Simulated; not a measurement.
cis-HfBr2(OAc)2 (C₄H₆Br₂HfO₄). Charge 0, multiplicity 3. Geometry PBE-D4/def2-SVP, that of the neutral singlet; atoms count from 1.

```xyz
17

Hf    0.749    1.214    0.733
Br    0.821    1.763    3.190
Br    2.141    3.012   -0.350
O    -1.065   -0.126    0.987
C    -1.778    0.767    0.425
C    -3.242    0.596    0.177
O    -1.177    1.857    0.047
H    -3.622   -0.311    0.679
H    -3.408    0.520   -0.917
H    -3.783    1.499    0.524
O     1.996   -0.528    0.754
C     1.696   -0.873   -0.465
C     2.318   -2.089   -1.072
O     0.880   -0.128   -1.096
H     2.173   -2.954   -0.394
H     3.412   -1.925   -1.155
H     1.890   -2.292   -2.068
```

In the def2 sets Hf takes a core potential; there is no spin–orbit coupling. Single mean-field runs in def2-TZVP are fitted with def2-universal-jkfit. At PBE0-D4/def2-TZVP a singlet of charge 0 lies 4.92 eV below the triplet at the same geometry.

(1) Estimate the Mulliken populations from the PBE0/def2-TZVP orbitals of the program.

(2) Where does the spin sit?

(3) And the Mayer bond orders between bonded heavy atoms (over 0.3)?

Answers

(1) 
| atom | charge (e) | spin (α − β) | d electrons |
| --- | --- | --- | --- |
| Hf1 | 1.00 | 0.86 | 2.06 |
| Br2 | -0.17 | 0.53 | – |
| Br3 | -0.17 | 0.54 | – |
| O4 | -0.43 | -0.01 | – |
| C5 | 0.48 | 0.06 | – |
| C6 | -0.37 | -0.01 | – |
| O7 | -0.46 | -0.01 | – |
| H8 | 0.15 | 0.00 | – |
| H9 | 0.15 | 0.01 | – |
| H10 | 0.15 | 0.00 | – |
| O11 | -0.46 | -0.01 | – |
| C12 | 0.48 | 0.06 | – |
| C13 | -0.37 | -0.01 | – |
| O14 | -0.43 | -0.01 | – |
| H15 | 0.15 | 0.00 | – |
| H16 | 0.15 | 0.01 | – |
| H17 | 0.15 | 0.00 | – |
Mulliken values and Mayer orders depend strongly on the basis.

(2) Summed by element: Hf 0.86, Br 1.07, O -0.05, C 0.11, H 0.02, of 2 unpaired in all. Largest on single atoms: Hf1 0.86, Br3 0.54, Br2 0.53.

(3) Hf1–Br2 0.70 (2.52 Å); Hf1–Br3 0.69 (2.52 Å); Hf1–O4 0.48 (2.27 Å); Hf1–O7 0.65 (2.14 Å); Hf1–O11 0.65 (2.14 Å); Hf1–O14 0.48 (2.27 Å); O4–C5 1.49 (1.27 Å); C5–C6 1.00 (1.49 Å); C5–O7 1.32 (1.30 Å); O11–C12 1.32 (1.30 Å); C12–C13 1.00 (1.49 Å); C12–O14 1.49 (1.27 Å). Values over 0.3 also appear between atoms too far apart for a bond (Br2–Br3 0.39 at 3.98 Å); they arise where an orbital or an unpaired electron spreads over both atoms.
